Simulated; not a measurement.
Values are calculated unless marked as measured or tabulated.
All-electron atom: Cf+ in [Rn] 5f10 7s1 (the NIST ground configuration).

Level of theory: scalar-relativistic Kohn-Sham, PBE, spin-unpolarised, spherical densities, point nucleus (a radial shooting solver on a logarithmic mesh with Libxc functionals).

Energy parts (hartree):
part                       energy
total                 -32945.5045
kinetic                40018.9304
electron-nucleus      -84556.7177
Hartree                12122.4206
exchange-correlation    -530.1379

Orbitals (lengths in bohr, moments of r in powers of bohr; <r^-3> diverges for s and p1/2):
orbital,occ.,eigenvalue (hartree),<1/r>,<r^4>,<r^-3>
1s,2,-4992.135,139.0,1.378e-07,-
2s,2,-956.8681,32.76,0.00001828,-
2p,6,-774.4023,26.21,0.00001794,62540
3s,2,-246.5463,11.98,0.0006435,-
3p,6,-196.6982,10.16,0.0008123,15560
3d,10,-157.9692,9.355,0.0006331,1622
4s,2,-65.23867,5.243,0.01259,-
4p,6,-49.02060,4.520,0.01817,4230
4d,10,-34.27437,4.080,0.02240,407.1
4f,14,-19.17189,3.741,0.02336,93.35
5s,2,-15.03309,2.412,0.2094,-
5p,6,-9.87793,2.054,0.3547,1072
5d,10,-4.88927,1.721,0.6944,86.05
5f,10,-0.39277,1.136,7.817,9.617
6s,2,-2.31405,1.019,5.190,-
6p,6,-1.13187,0.7802,14.64,157.9
7s,1,-0.34369,0.3481,313.0,-

The highest occupied level is 7s at -9.352 eV. The density falls to 0.001 e/bohr^3 at r = 4.41 bohr.

The run behind this took 0.27 s (wall time) on one thread (processor not recorded).
